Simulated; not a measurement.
Reaction (β-hydride elimination): `CC(C)O[SiH2]Cl` → `[SiH3]Cl` + `CC(C)=O`

Gas-phase electronic energies from the program, PBE0-D4/def2-TZVP geometries. CBS: MP2 limit from def2 TZ/QZ plus the TZ coupled-cluster correction, frozen cores. This one scheme is used for every species. DFT in def2-TZVPP. B3LYP here is the variant with VWN-RPA as its local correlation; programs differ in this. One conformer a species, not always the lowest.

CCSD(T)/CBS gives +179.7 kJ/mol.

Task: Another level gave +173.6 kJ/mol. Which?
A. B3LYP-D4/def2-TZVPP
B. PBE/def2-TZVPP
C. B2PLYP/def2-TZVPP
D. CCSD/def2-TZVPP

Result: D. CCSD/def2-TZVPP 173.6, B3LYP-D4 166.1, PBE 148.5, B2PLYP 161.0 kJ/mol.

Largest T1 diagnostic among the species: 0.013.

In def2-TZVPP, CCSD(T) changes the Hartree–Fock value by +26.9 kJ/mol (the triples alone add +0.5 kJ/mol) and MP2 changes it by +37.6 kJ/mol. The D4 term adds +20.4 kJ/mol with B3LYP and +11.6 kJ/mol with PBE0; it sums over pairs of atoms, weighted by their polarisabilities, and B3LYP, whose exchange is more repulsive, gets the larger term.

CCSD(T)/CBS has its own doubt, a few kJ/mol and more with outer-core shells, so smaller differences from it don't rank the levels.

Wall-clock times of runs on species here: PBE0-D4/def2-TZVP relaxation (3 runs), 5.5 s to 2.9 min each. They ran on 2 threads of AMD EPYC 7R13 (where recorded), plus one NVIDIA H100 GPU for one of the runs. Some shared hosts and GPUs; development build.
